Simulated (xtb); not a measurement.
Here is a job for xtb.
```
$ xtb mol.xyz --gfn 2 --chrg 0 --uhf 4 --json

# file mol.xyz
2

Se    -0.00000000    -0.00000000    -1.08303360
Se     0.00000000     0.00000000     1.08303360
```

What does this run give for the total energy?


The total energy is -6.1615 Eh. This is the quintet, with four unpaired electrons, at a geometry not relaxed for it. It is an excited state: the ground state of Se2 is a triplet.
